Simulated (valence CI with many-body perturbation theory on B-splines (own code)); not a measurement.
**Valence orbitals of Ds⁷¹⁺**

Calculated by relativistic CI+MBPT: three valence electrons over a frozen Dirac-Fock core [Kr], radial functions for each j: 7 s, 7 p, 8 d, 6 f, 4 g, 1 h, with the one-electron correlation potential Σ1, the two-electron term Σ2, the three-electron term Σ3, Breit, model QED; selected CI, second order for the rest, scaled by the run's own slope (own B-spline code, finite nucleus).

The last digits are not significant, and no measured levels were compared; by estimate large intervals hold to a few tenths of a per cent, small ones and those within an open d or f shell to about a per cent. Excitations out of the core, of the other parity, are not computed and may begin above about 244 eV (a cautious bound); beyond it only levels of the ground parity were kept, without lifetimes.

These are the spectroscopic orbitals of the CI (the correlating ones are not listed), shaped by the core and the other valence electrons. h is the expectation value of the core's Dirac-Fock operator, without the valence repulsion; Σ1 is computed up to l = 3 at one energy for each symmetry, that of its lowest orbital but kept below the first core excitation, so for empty shells it is not the orbital's own correlation shift; Breit and QED include the response of the core.

| Orbital | h (hartree) | Σ1 (cm⁻¹) | Breit (cm⁻¹) | QED (cm⁻¹) | ⟨r⟩ (bohr) |
| --- | --- | --- | --- | --- | --- |
| 5s1/2 | -149.1 | -14544 | 35153 | 24546 | 0.3785 |
| 6s1/2 | -97.882 | -5862 | 18288 | 13152 | 0.5759 |
| 7s1/2 | -69.214 | -3090 | 10580 | 7827 | 0.8153 |
| 5p1/2 | -145.18 | -15674 | 53460 | 5313 | 0.3761 |
| 6p1/2 | -95.742 | -6510 | 28505 | 2890 | 0.5762 |
| 7p1/2 | -67.921 | -3471 | 16367 | 1734 | 0.8182 |
| 5p3/2 | -131.26 | -11044 | 23113 | 5606 | 0.4185 |
| 6p3/2 | -88.206 | -4946 | 12794 | 3142 | 0.6270 |
| 7p3/2 | -63.377 | -2737 | 9162 | 1921 | 0.8782 |
| 4d3/2 | -205.88 | -27322 | 48662 | -2479 | 0.2344 |
| 5d3/2 | -125.56 | -13787 | 22158 | -824 | 0.4089 |
| 6d3/2 | -85.064 | -6471 | 12243 | -413 | 0.6235 |
| 4d5/2 | -200.3 | -24915 | 31082 | -18.0 | 0.2424 |
| 5d5/2 | -122.94 | -13262 | 14462 | 258 | 0.4186 |
| 6d5/2 | -83.61 | -6144 | 8100 | 179 | 0.6352 |
| 4f5/2 | -187.36 | -51127 | 20271 | -3350 | 0.2156 |
| 5f5/2 | -117.21 | -13699 | 9045 | -1335 | 0.3976 |
| 4f7/2 | -185.57 | -40605 | 9035 | -2070 | 0.2192 |
| 5f7/2 | -116.33 | -12482 | 4086 | -744 | 0.4015 |
| 5g7/2 | -112.02 |  | 797 | -710 | 0.3633 |
| 5g9/2 | -111.65 |  | -712 | -429 | 0.3654 |

Among the shells of the start configuration 4d3, Σ1 is largest in size for 4d3/2, where it is 0.060 % of h.

Lowest root of each symmetry, sizes in configuration state functions:

| J | Parity | Roots | Reference | Variational | Second order | Change by selected CI (cm⁻¹) | Change by second order (cm⁻¹) |
| --- | --- | --- | --- | --- | --- | --- | --- |
| 1/2 | even | 2 | 59 | 2163 | 2447 | -3258 | -1 |
| 3/2 | even | 5 | 104 | 4012 | 4272 | -3632 | -1 |
| 5/2 | even | 5 | 126 | 4799 | 5550 | -2565 | -1 |
| 7/2 | even | 3 | 123 | 4497 | 6085 | -3067 | -1 |
| 9/2 | even | 3 | 107 | 3860 | 5514 | -2956 | -1 |
| 11/2 | even | 1 | 75 | 2574 | 4709 | -2841 | -1 |
| 1/2 | odd | 2 | 71 | 2850 | 1763 | -2912 | -1 |
| 3/2 | odd | 1 | 126 | 4099 | 6049 | -4314 | -2 |
| 5/2 | odd | 2 | 150 | 4803 | 8003 | -4637 | -2 |
| 7/2 | odd | 2 | 150 | 5544 | 5060 | -2275 | -2 |
| 9/2 | odd | 2 | 128 | 5158 | 4205 | -2352 | -1 |

The run behind this took 27 s (wall time) on one thread of Intel Xeon at 2.3 GHz. The host was shared with other jobs, which can slow a run.
